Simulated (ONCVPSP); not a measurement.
niobium (Nb): ONCV pseudisation with PBE, scalar-relativistic reference atom.

* Element: Nb
* Generator: ONCVPSP 4.0.1
* Type: optimised norm-conserving Vanderbilt (ONCV)
* Functional: PBE
* Relativity: scalar-relativistic
* Frozen core: [Kr]
* Valence charge: 5
* Reference configuration: 4d4 5s1
* Partial waves: 5s: rc 2.30 bohr, ncon 3, nbas 6, qcut 2.7 1/bohr, 1 projector; p scattering state at 0.24 Ha: rc 2.20 bohr, ncon 4, nbas 8, qcut 4 1/bohr, 2 projectors, debl 0.8 Ha; 4d: rc 1.95 bohr, ncon 4, nbas 8, qcut 4.4 1/bohr, 3 projectors, debl 3.2 Ha
* Local potential: polynomial inside 1.60 bohr (lpopt 4, dvloc0 1 Ha)
* Core correction: Teter function, fcfact 2, rcfact 1.5

All-electron outer shells of the reference configuration (PBE, scalar-relativistic, ld1.x):

```csv
shell,level (eV),outermost node (bohr),outermost maximum (bohr)
4p,-34.52,0.54,1.12
5s,-3.98,1.41,3.08
4d,-3.04,0.55,1.49
```

Q: Does this generation succeed?

A: No. ONCVPSP 4.0.1 stopped with "optimize: ERROR ps0norm > uunorm, code will stop": the continuity conditions at rc already need more norm inside rc than the all-electron wave has, so norm conservation cannot be met. It happened in the p channel.

Run time: the ONCVPSP run behind this lasted 0.43 s of wall time on one thread (processor not recorded).
